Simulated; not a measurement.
MoO2(OtBu)2 (C8H18MoO4). The state is a triplet with charge 0. Geometry PBE-D4/def2-SVP, that of the neutral singlet; atoms count from 1.

```xyz
31

Mo   -0.776    0.235    0.121
O    -2.077   -0.353    1.059
O    -1.349    1.637   -0.669
O    -0.234   -1.041   -1.128
C    -0.695   -1.628   -2.370
C    -0.710   -0.532   -3.441
C     0.315   -2.730   -2.707
C    -2.096   -2.207   -2.137
H    -1.059   -0.940   -4.410
H    -1.387    0.295   -3.146
H     0.306   -0.114   -3.584
H     1.331   -2.303   -2.813
H     0.042   -3.228   -3.658
H     0.338   -3.493   -1.903
H    -2.815   -1.405   -1.872
H    -2.080   -2.945   -1.311
H    -2.466   -2.712   -3.052
O     0.678    0.646    1.215
C     1.005    1.473    2.358
C     0.109    1.052    3.529
C     2.483    1.199    2.657
C     0.775    2.938    1.970
H     0.346    1.649    4.432
H    -0.961    1.204    3.283
H     0.259   -0.020    3.768
H     2.638    0.127    2.890
H     2.821    1.800    3.524
H     3.109    1.461    1.781
H    -0.287    3.114    1.705
H     1.398    3.212    1.096
H     1.037    3.609    2.812
```

In the def2 sets Mo takes a core potential; there is no spin–orbit coupling. At PBE0-D4/def2-SVP a singlet of charge 0 lies 3.86 eV below the triplet at the same geometry.

**Question.** Estimate the Mulliken populations of the heavy atoms from the PBE0/def2-SVP orbitals of the program.

**Answer.** 
| atom | charge (e) | spin (α − β) | d electrons |
| --- | --- | --- | --- |
| Mo1 | 1.10 | 0.55 | 4.01 |
| O2 | -0.31 | 0.68 | – |
| O3 | -0.32 | 0.66 | – |
| O4 | -0.55 | 0.04 | – |
| C5 | -0.11 | 0.01 | – |
| C6 | -0.03 | 0.00 | – |
| C7 | 0.00 | 0.00 | – |
| C8 | -0.03 | 0.00 | – |
| O18 | -0.55 | 0.04 | – |
| C19 | -0.11 | 0.01 | – |
| C20 | -0.02 | 0.00 | – |
| C21 | 0.00 | 0.00 | – |
| C22 | -0.02 | 0.00 | – |
Mulliken values and Mayer orders depend strongly on the basis.

**Question.** Where does the spin sit?

**Answer.** Summed by element: Mo 0.55, O 1.42, C 0.02, H 0.00, of 2 unpaired in all. Largest on single atoms: O2 0.68, O3 0.66, Mo1 0.55.

**Question.** And the Mayer bond orders between bonded heavy atoms (over 0.3)?

**Answer.** Mo1–O2 1.61 (1.71 Å); Mo1–O3 1.65 (1.71 Å); Mo1–O4 1.06 (1.87 Å); Mo1–O18 1.06 (1.87 Å); O4–C5 0.85 (1.45 Å); C5–C6 1.04 (1.53 Å); C5–C7 1.04 (1.53 Å); C5–C8 1.04 (1.53 Å); O18–C19 0.85 (1.45 Å); C19–C20 1.04 (1.53 Å); C19–C21 1.04 (1.53 Å); C19–C22 1.04 (1.53 Å).
